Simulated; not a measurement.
Cu(NCMe)H (C2H4CuN). Total charge 0; singlet. Geometry relaxed at B3LYP-D4/def2-SVP.

```
atom    x (Å)    y (Å)    z (Å)
 Cu1   0.8404  -2.5287   0.9288
  N2   0.2702  -0.8369   0.3035
  C3  -0.0713   0.2009  -0.0761
  C4  -0.5006   1.5057  -0.5531
  H5   0.3125   1.9869  -1.1178
  H6  -0.7719   2.1479   0.2985
  H7  -1.3762   1.3973  -1.2112
  H8   1.2968  -3.8730   1.4273
```

(1) Estimate the harmonic wavenumbers at RKS B3LYP-D4/def2-SVP (unscaled). Is this a minimum?

Answers

(1) 103, 103, 310, 378, 378, 498, 498, 971, 1036, 1036, 1386, 1435, 1435, 1812, 2398, 3046, 3140, 3140 cm⁻¹. Yes, no mode is imaginary beyond noise. Zero-point energy 138.2 kJ/mol. Hardware: 4 threads of Arm Neoverse V2 on a shared host. Wall time 33 s.
